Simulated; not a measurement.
The numbers below are computed, except where a source is named.
Neutral moscovium, configuration [Rn] 5f14 6d9 7s2 7p3 6f1 (a chosen configuration; the ground configuration is not known). Level of theory: Dirac Kohn-Sham, LDA (Slater exchange, Perdew-Wang correlation), spin-unpolarised, spherical densities, finite nucleus; open shells fill j = l - 1/2 first; Fermi nuclear charge, rms radius 6.1 fm (estimated from 0.836 A^(1/3) + 0.57 fm) (a radial shooting solver on a logarithmic mesh with Libxc functionals).

Normalised radial functions P(r) = r R(r) (large component), r in bohr:

r           6d3/2    6d5/2    7p3/2
0.001328   0.0002   0.0000   0.0019
0.001934   0.0005   0.0001   0.0037
0.002794   0.0011   0.0003   0.0068
0.00407    0.0024   0.0010   0.0124
0.00588    0.0054   0.0026   0.0216
0.008564   0.0122   0.0069   0.0361
0.01237    0.0269   0.0173   0.0550
0.01788    0.0569   0.0406   0.0733
0.02604    0.1128   0.0880   0.0766
0.03762    0.1927   0.1625   0.0427
0.05479    0.2623   0.2403  -0.0366
0.07917    0.2182   0.2271  -0.1030
0.1153    -0.0356   0.0131  -0.0483
0.1666    -0.3289  -0.2868   0.1076
0.2426    -0.2095  -0.2450   0.0989
0.3506     0.3395   0.2618  -0.1399
0.5065     0.4514   0.4658  -0.1390
0.7377    -0.2930  -0.1724   0.2126
1.066     -0.9410  -0.8588   0.2556
1.552     -0.8429  -0.8670  -0.1977
2.243     -0.4001  -0.4612  -0.5985
3.267     -0.1013  -0.1354  -0.5956
4.72      -0.0125  -0.0204  -0.3209
6.874     -0.0005  -0.0011  -0.0872
9.932     0.0000  0.0000  -0.0111
14.35     0.0000  0.0000  -0.0005
20.9      0.0000  0.0000  0.0000
30.2      0.0000  0.0000  0.0000
43.98      0.0000   0.0000  0.0000

6d3/2: eigenvalue -32.203 eV, 3 radial nodes at r = 0.111, 0.282, 0.653 bohr, <r> = 1.40 bohr, 90 % of the charge inside 2.05 bohr. 6d5/2: eigenvalue -27.050 eV, 3 radial nodes at r = 0.117, 0.295, 0.684 bohr, <r> = 1.49 bohr, 90 % of the charge inside 2.20 bohr. 7p3/2: eigenvalue -8.265 eV, 5 radial nodes at r = 0.0469, 0.130, 0.286, 0.595, 1.35 bohr, <r> = 3.14 bohr, 90 % of the charge inside 4.61 bohr.

Cost: the run behind this needed 0.22 s of wall time on one thread (processor not recorded).
